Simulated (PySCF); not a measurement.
C₅H₉Cl, SMILES CC1(CCl)CC1. Atoms are numbered in the order given.

```xyz
15

C      1.4625     0.2699    -1.0348
C      0.4118    -0.5252    -0.3010
C     -0.0009     0.0362     1.0296
Cl    -0.8491     1.6128     0.8640
C     -0.6436    -1.2382    -1.0952
C      0.4283    -2.0288    -0.4047
H      1.7062    -0.1935    -2.0018
H      1.1039     1.2931    -1.2250
H      2.3923     0.3370    -0.4466
H     -0.6941    -0.6371     1.5516
H      0.8692     0.2167     1.6774
H     -1.6576    -1.2698    -0.6868
H     -0.6034    -1.1492    -2.1840
H      0.1527    -2.6161     0.4761
H      1.2167    -2.4814    -1.0124
```

Geometry: PBE0-D3(BJ)/def2-SVP. One conformer was computed; it need not be the lowest.

The numbers are results of B3LYP/def2-TZVP (PySCF), not measurements.

Atomic charges (e):

| atom | Mulliken | meta-Löwdin | IAO |
|---|---|---|---|
| C1 | -0.36 | -0.32 | -0.41 |
| C2 | 0.10 | 0.05 | 0.03 |
| C3 | -0.12 | -0.15 | -0.22 |
| Cl4 | -0.18 | -0.15 | -0.13 |
| C5 | -0.21 | -0.23 | -0.28 |
| C6 | -0.24 | -0.23 | -0.29 |
| H7 | 0.10 | 0.11 | 0.14 |
| H8 | 0.13 | 0.12 | 0.15 |
| H9 | 0.10 | 0.10 | 0.13 |
| H10 | 0.12 | 0.12 | 0.15 |
| H11 | 0.12 | 0.12 | 0.15 |
| H12 | 0.11 | 0.12 | 0.14 |
| H13 | 0.11 | 0.12 | 0.15 |
| H14 | 0.11 | 0.11 | 0.14 |
| H15 | 0.11 | 0.12 | 0.14 |

Computed Mayer and Wiberg (Löwdin basis) orders of the bonds:
| bond | Mayer | Wiberg |
|---|---|---|
| C1–C2 | 0.97 | 1.20 |
| C2–C3 | 0.99 | 1.19 |
| C3–Cl4 | 1.07 | 1.58 |
| C2–C5 | 0.91 | 1.17 |
| C2–C6 | 0.90 | 1.15 |
| C5–C6 | 0.96 | 1.27 |
| C1–H7 | 0.97 | 0.89 |
| C1–H8 | 0.97 | 0.89 |
| C1–H9 | 0.97 | 0.90 |
| C3–H10 | 0.96 | 0.87 |
| C3–H11 | 0.97 | 0.88 |
| C5–H12 | 0.96 | 0.87 |
| C5–H13 | 0.97 | 0.87 |
| C6–H14 | 0.96 | 0.87 |
| C6–H15 | 0.96 | 0.87 |
